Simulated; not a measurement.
Reactions of `[CH3][Ti]([OH])([OH])[OH]`.

Calculated with an electronic-structure code (gas phase, PBE0-D4/def2-TZVP geometries, no zero-point term in ΔE). CCSD(T)/CBS is the MP2 limit (def2-TZVPP, def2-QZVPP) plus CCSD(T) − MP2 in def2-TZVPP, frozen cores. This one scheme is used for every species. Functionals use def2-TZVPP. def2 core potentials past Kr. For I, Se, Sn, Ti outer-core shells are correlated without core-valence functions, which leaves a few kJ/mol of doubt a bond. Scalar relativity is left out up to krypton. One conformer a species, not always the lowest.

```csv
reaction,CCSD(T)/CBS(def2) (kcal/mol)
`[CH3][Ti]([OH])([OH])[OH]` + `Ic1ccsc1` → `[OH][Ti]([OH])([OH])[I]` + `Cc1ccsc1`,?
`[CH3][Ti]([OH])([OH])[OH]` + `F[CH]([SiH3])[SnH3]` → `[CH3][Ti]([OH])([OH])[F]` + `O[CH]([SiH3])[SnH3]`,-12.9
`[CH3][Ti]([OH])([OH])[OH]` + HI → `[OH][Ti]([OH])([OH])[I]` + CH₄,-43.2
`[CH3][Ti]([OH])([OH])[OH]` + `[AlH2][SeH]` → `[OH][Ti]([OH])([OH])[SeH]` + `[CH3][AlH2]`,1.1
`[CH3][Ti]([OH])([OH])[OH]` + `CC(C)[O][AlH2]` → `CC(C)[O][Ti]([OH])([OH])[OH]` + `[CH3][AlH2]`,-4.9
`[CH3][Ti]([OH])([OH])[OH]` + HCl → `[CH3][Ti]([OH])([OH])[Cl]` + H₂O,?
```

Problem. Fill in the missing values. (An estimate is asked.)

Solution. The calculation gave: `[CH3][Ti]([OH])([OH])[OH]` + `Ic1ccsc1` → `[OH][Ti]([OH])([OH])[I]` + `Cc1ccsc1`: -43.9 kcal/mol; `[CH3][Ti]([OH])([OH])[OH]` + HCl → `[CH3][Ti]([OH])([OH])[Cl]` + H₂O: -9.8 kcal/mol.

Largest T1 diagnostic: 0.023, for `[OH][Ti]([OH])([OH])[SeH]`.

Wall times of runs on species here (2 to 18 atoms): PBE0-D4/def2-TZVPP single point (17 runs), 0.2 to 6.5 s each on 2 to 4 threads, plus one NVIDIA H100 GPU for 2 of the runs; PBE0-D4/def2-TZVP vibrational analysis (15 runs), 0.8 s to 6.5 min each on 2 to 4 threads, plus one NVIDIA H100 GPU for one of the runs. They ran on various AMD EPYC and Arm Neoverse processors (where recorded). Some hosts and some GPUs were shared, so the times are rough. The program was a development build.
